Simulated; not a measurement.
Sg4+, 102 electrons, occupied as [Rn] 5f14 6d2. Method: Dirac Kohn-Sham, AM05, spin-unpolarised, spherical densities, finite nucleus; open shells fill j = l - 1/2 first; Fermi nuclear charge, rms radius 5.97 fm (estimated from 0.836 A^(1/3) + 0.57 fm); computed with a radial shooting solver on a logarithmic mesh with Libxc functionals.

Radial electron density D(r) = 4 pi r^2 rho(r):

```
   r/bohr * D(r) (the largest magnitude, 212, reaches the edge; | marks zero)
0.0006435 |       *
0.0008651 |          *
 0.001172 |               *
 0.001576 |                    *
 0.002136 |                           *
 0.002895 |                                  *
 0.003893 |                                         *
 0.005276 |                                             *
  0.00715 |                                              *
 0.009613 |                                           *
  0.01303 |                                        *
  0.01752 |                                        *
  0.02374 |                                                *
  0.03217 |                                                      *
  0.04326 |                                                  *
  0.05862 |                                            *
  0.07945 |                                                   *
   0.1068 |                                                     *
   0.1448 |                                       *
   0.1946 |                                       *
   0.2638 |                                       *
   0.3575 |                     *
   0.4806 |               *
   0.6514 |              *
   0.8758 |        *
    1.187 |    *
    1.609 | *
    2.163 |*
    2.931 *
    3.972 *
    5.341 *
```

D(r) has 5 maxima, at r = 0.00650, 0.0338, 0.0970, 0.230, 0.529 bohr, and minima at 0.0147, 0.0596, 0.167, 0.466 bohr, inside which lie 2.18, 10.69, 30.26, 63.72 electrons.

Timing: the calculation behind this took 0.27 s (wall time) on one thread (processor not recorded).
